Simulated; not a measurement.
The numbers below are computed, except where a source is named.
Ionisation of Cm47+, [Kr] 4d10 4f3, to Cm48+, [Kr] 4d10 4f2, under several functionals. Scalar-relativistic Kohn-Sham, spin-polarised, spherical densities, finite nucleus; open shells are filled with parallel spins first (spin-orbit coupling, left out, can overturn this in heavy ions); a radial shooting solver on a logarithmic mesh with Libxc functionals.

| functional | E(Cm47+) (hartree) | Exc (hartree) | IE (eV) | -e(HOMO) (eV) | <r> HOMO (bohr) | IE error (eV) |
|---|---|---|---|---|---|---|
| exchange-only r2SCAN | -29769.0641 | -418.5212 | 2418.8 | 2380.6 | 0.2824 | +8.8 |
| exchange-only B88 | -29767.1616 | -420.0138 | 2419.5 | 2380.8 | 0.2822 | +9.5 |
| OLYP | -29775.8729 | -428.9673 | 2425.9 | 2387.2 | 0.2818 | +15.9 |
| BLYP | -29769.9879 | -422.8417 | 2421.1 | 2382.4 | 0.2822 | +11.1 |

NIST Atomic Spectra Database: 2410 eV (theoretical). Closest: exchange-only r2SCAN. The Delta-SCF values span 7.11 eV, the total energies 8.71 hartree. The highest occupied level is 4f. Open shells are spherical and high-spin; term and fine-structure splittings are not resolved. Spin-orbit splitting is averaged out at the scalar-relativistic level.

Cost: 8 timed runs behind this needed 0.22 to 0.28 s of wall time each (median 0.27 s), on one thread of Arm Neoverse N1. The hosts were shared with other jobs.
